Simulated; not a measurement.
A made-up structure of C2H4BO (charge +1), singlet:

```xyz
8
angstrom
B -0.4493 0.8403 -0.5577
C 0.3497 0.4046 0.7787
C 0.1988 -0.6146 0.4708
O -0.1029 -1.5891 0.1373
H -0.9552 0.2111 -1.4645
H -0.4919 1.8057 -0.5611
H 0.8644 0.8765 1.6742
H 0.5864 -1.9346 -0.4776
```

It is relaxed with PBE-D4/def2-SVP and then PBE0-D4/def2-TZVP. Atoms count as bonded within 1.22 times the sum of their covalent radii (H–H: 0.88 Å). The end point is not checked to be a true minimum.

(1) Does its bonding change? (A judgement: the text doesn't fix the answer.)

Results:

(1) By the calculation: Yes. Formed: none; broken: B1–C3.

Where it ends: The first stage lowers the energy by 5.73 eV in 15 steps. It ends as C₂H₄BO ([BH2][CH][C][OH]), total charge +1:
```
8
angstrom
B -0.4681 1.0671 -0.5253
C 0.3085 0.4564 0.7188
C 0.2208 -0.7736 0.4422
O -0.0106 -1.9391 0.1414
H -0.9124 0.3489 -1.3612
H -0.5587 2.2501 -0.5372
H 0.7690 0.9823 1.5456
H 0.6516 -2.3920 -0.4243
```

Labels in which every atom is bracketed show which atoms are joined, not bond orders.

For scale, one of the runs: PBE0-D4/def2-TZVP relaxation, 148 basis functions, launched by `dft run in.yaml --threads 2 --pin off --events-out ev --progress --plain --max-ram 4352MiB`. Hardware: 2 CPU threads of an Intel Xeon, shared host. Wall time about 25 s.
